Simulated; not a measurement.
`[CH3][Al]([SiH3])[Cl]`, relaxed with RKS PBE-D4/def2-SVP in the Gaussian-basis code of the program from a rough embedded geometry. The force threshold is 0.03 eV/Å; the program also tests the step.

Total charge 0; spin multiplicity 1.

Start:

```xyz
10

C     1.269    1.119    0.721
Al    0.107   -0.435    0.679
Si   -1.270   -0.759   -1.172
Cl    0.002   -1.824    2.330
H     0.727    2.071    0.703
H     2.040    1.105   -0.118
H     1.885    1.130    1.678
H    -2.120   -1.932   -1.013
H    -0.455   -0.883   -2.447
H    -2.184    0.407   -1.362
```

```csv
step,energy (eV),largest force (eV/Å),largest move (Å)
1,-28109.9033,1.746,0.000
2,-28110.0622,0.432,0.198
3,-28110.0798,0.050,0.049
4,-28110.0805,0.015,0.012
```

End:

```xyz
10

C     1.353    1.139    0.805
Al    0.132   -0.387    0.688
Si   -1.346   -0.799   -1.230
Cl    0.068   -1.755    2.322
H     0.793    2.096    0.728
H     2.073    1.128   -0.042
H     1.931    1.150    1.750
H    -2.204   -2.029   -1.093
H    -0.537   -0.931   -2.499
H    -2.261    0.388   -1.429
```

It took 3.3 s on 2 threads of a server CPU on a shared host, with 0.17 GiB of host memory at the peak.
